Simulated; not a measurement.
Isolated molecules relaxed with PBE0-D4/def2-TZVP; ΔE leaves out vibrations. CBS: MP2 limit from def2 TZ/QZ plus the TZ coupled-cluster correction, frozen cores. For Br, Ti outer-core shells are correlated without core-valence functions, which leaves a few kJ/mol of doubt a bond. Scalar relativity is left out up to krypton. Each species was taken in one conformer, which may not be the lowest.

Consider the redistribution: `CCB(F)Br` + `[NH2][Ti]([OH])([Cl])[Cl]` → `CCB(Cl)Br` + `[NH2][Ti]([OH])([F])[Cl]`.

| species | CCSD(T)/CBS(def2) energy (Eh) |
| --- | --- |
| `CCB(F)Br` | -2777.13014 |
| `[NH2][Ti]([OH])([Cl])[Cl]` | -1900.38547 |
| `CCB(Cl)Br` | -3137.09686 |
| `[NH2][Ti]([OH])([F])[Cl]` | -1540.40193 |

Work out ΔE.

ΔE = (-3137.09686) + (-1540.40193) − (-2777.13014) − (-1900.38547) = 0.01682 Eh = +10.6 kcal/mol.

What do rigid-rotor, harmonic-oscillator terms from PBE0-D4/def2-TZVP frequencies (298.15 K, 1 bar) make of the CCSD(T)/CBS value? (Best estimate.)

The calculation gave: ΔZPE = -0.4 kcal/mol, ΔH = +10.1 kcal/mol, ΔS = -3 J/(mol·K), ΔG = +10.3 kcal/mol. Modes under 50 cm⁻¹ make the entropy rough.

Largest T1 diagnostic among the species: 0.024, so the coupled-cluster value is less sure than usual.

From r2SCAN to r2SCAN0 (25 % exact exchange), in def2-TZVPP and without D4, ΔE moves by +0.8 kcal/mol. At CCSD(T), def2-SVP lies −1.7 kcal/mol from the extrapolated value and def2-TZVPP −0.3 kcal/mol.

Wall times of runs on species here (8 to 10 atoms): PBE0-D4/def2-TZVPP single point (4 runs), 2.4 to 4 s each; CCSD(T)/def2-SVP single point (4 runs), 5.5 to 9 s each; PBE0-D4/def2-TZVP vibrational analysis (4 runs), 84 s to 2.9 min each; CCSD(T)/def2-TZVPP single point (4 runs), 2 to 3.6 min each. They ran on 4 threads of Arm Neoverse V2 or Intel Xeon Platinum 8581C (where recorded). Some hosts were shared with other jobs. The program was a development build.
